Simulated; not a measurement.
`[F][ZnH]` + `O[SiH3]` → `[SiH3][O][ZnH]` + H–F  (ligand exchange at a Zn–F bond)

Program: an electronic-structure code. Geometries: PBE0-D4/def2-TZVP. ΔE: electronic, gas phase. CBS: MP2 limit from def2 TZ/QZ plus the TZ coupled-cluster correction, frozen cores. This one scheme is used for every species. DFT in def2-TZVPP. HSE06 is defined as in plane-wave codes. Scalar relativity is left out up to krypton.

`[F][ZnH]`:

```xyz
3

F     0.150    1.342    0.981
Zn   -0.007   -0.065   -0.048
H    -0.142   -1.276   -0.933
```

`O[SiH3]`:

Z-matrix (Å, degrees):
```
Si
O 1 1.648
H 1 1.489 2 111.7
H 1 1.489 2 111.7 3 120.9
H 1 1.481 2 105.9 3 -119.6
H 2 0.957 1 117.9 3 -60.5
```

`[SiH3][O][ZnH]`:

```xyz
7

Si    0.883    0.253    0.692
O    -0.432   -0.431    0.047
Zn   -1.664   -0.553   -1.208
H     1.991    0.362   -0.303
H     1.369   -0.562    1.839
H     0.593    1.629    1.190
H    -2.740   -0.698   -2.257
```

H–F:

```xyz
2

F     0.156    0.426    0.078
H    -0.156   -0.426   -0.078
```

(1) Is it downhill or uphill in electronic energy at CCSD(T)/CBS, and by how much? (An estimate is asked.)

(2) What do these levels give: revPBE-D4, ωB97X-V, HSE06, CAM-B3LYP, CCSD(T)/def2-TZVPP, MP2/def2-QZVPP? (Best estimate.)

(3) What do rigid-rotor, harmonic-oscillator terms from PBE0-D4/def2-TZVP frequencies (298.15 K, 1 bar) make of the CCSD(T)/CBS value? (An estimate is asked.)

Largest T1 diagnostic among the species: 0.018.

Results:

(1) Computed: Uphill: ΔE = +8.2 kJ/mol.

(2) The calculation gave: revPBE-D4 16.7, ωB97X-V 15.9, HSE06 15.3, CAM-B3LYP 18.4, CCSD(T)/def2-TZVPP 5.5, MP2/def2-QZVPP 4.1 kJ/mol.

(3) Computed: ΔZPE = -4.8 kJ/mol, ΔH = +6.5 kJ/mol, ΔS = 14 J/(mol·K), ΔG = +2.3 kJ/mol. Modes under 50 cm⁻¹ make the entropy rough.

From r2SCAN to r2SCAN0 (25 % exact exchange), in def2-TZVPP and without D4, ΔE moves by −3.9 kJ/mol. At CCSD(T), def2-SVP lies −6.7 kJ/mol from the extrapolated value and def2-TZVPP −2.8 kJ/mol. In def2-TZVPP, CCSD(T) changes the Hartree–Fock value by −10.0 kJ/mol (the triples alone add −1.2 kJ/mol) and MP2 by −13.5 kJ/mol.

Wall-clock times of runs on species here (2 to 7 atoms): CCSD(T)/def2-SVP single point (2 runs), 0.15 to 0.4 s each on 2 threads; revPBE-D4/def2-TZVPP single point (4 runs), 0.15 to 0.95 s each on 2 to 4 threads; PBE-D4/def2-TZVPP single point (4 runs), 0.2 to 1.1 s each on 2 to 4 threads; wB97X-V/def2-TZVPP single point (4 runs), 0.4 to 3 s each on 2 to 4 threads; MP2/def2-QZVPP single point, 4.3 s on 2 threads; PBE0-D4/def2-TZVP vibrational analysis (4 runs), 1.2 to 38 s each on 2 to 4 threads. The processor was AMD EPYC 7R13 (where recorded). Some hosts were shared with other jobs. The program was a development build.
